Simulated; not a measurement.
CH2Cl (SMILES [CH2-]Cl), charge -1, singlet, at a GFN2-xTB geometry (a gas-phase anion, which may not be bound at this level); the program with MP2/def2-SVP.

Starting point, a job that works:

Input for the program:
Input:
```yaml
crystal:
  periodic: [false, false, false]
  atoms:
    - {symbol: C, position_ang: [0.00376299, 0.16217920, -1.24958859]}
    - {symbol: Cl, position_ang: [-0.00156201, 0.00018286, 0.61906895]}
    - {symbol: H, position_ang: [0.88406358, -0.49140260, -1.51109367]}
    - {symbol: H, position_ang: [-0.88008742, -0.48478128, -1.51554685]}
basis:
  gaussian:
    orbitals: def2-SVP
total_charge: -1
magnetization: {spin_polarized: false}
correlation: {method: mp2}
```

It converges to -498.54028 Eh.

Edit:
```diff
 magnetization: {spin_polarized: false}
-correlation: {method: mp2}
+correlation: {method: "DLPNO-CCSD(T)"}
```

Task: What happens when this is run?

Result: The method is typed in another program's spelling. The program stops before any SCF cycle: `Error: YAML parse error: error: line 13 column 23: unknown variant 'DLPNO-CCSD(T)', expected one of mp2, rpa, ccsd, ccsd_t, bccd, bccd_t, ccsdt, ccsdt_q, ccsdt_q_b, ccsdtq, fci, sc_nevpt2, fic_nevpt4_sd, fic_mrcisd_q, fic_mrcisd_q_relaxed`.

Edit:
```diff
 correlation: {method: mp2}
+scf:
+  occupations: {method: fixed}
```

Task: Predict the outcome of the edited job.

Result: A plane-wave key was typed in a Gaussian-basis run. The program stops before any SCF cycle: `Error: invalid value for 'basis.gaussian': such a run doesn't read scf.occupations; remove what it names`.

Edit:
```diff
 crystal:
-  periodic: [false, false, false]
   atoms:
```

Task: What does the program do after this edit?

Result: periodic was left out. The program stops before any SCF cycle: `Error: YAML parse error: error: line 2 column 3: crystal: missing field 'lattice' (a structure is typed as 'lattice' and 'atoms', a molecule's as 'atoms' in Å alone, or read from a run's directory, 'checkpoint')`.

Edit:
```diff
 total_charge: -1
-magnetization: {spin_polarized: false}
+magnetization: {spin_polarized: true, initial_magnetization: 1}
 correlation: {method: mp2}
```

Task: What does the program do after this edit?

Result: initial_magnetization was given the multiplicity, not the unpaired electrons. The program stops before any SCF cycle: `Error: a molecule whose nuclei and cores have a total charge of 25 cannot have a net charge of -1 together with 1 unpaired electrons`.
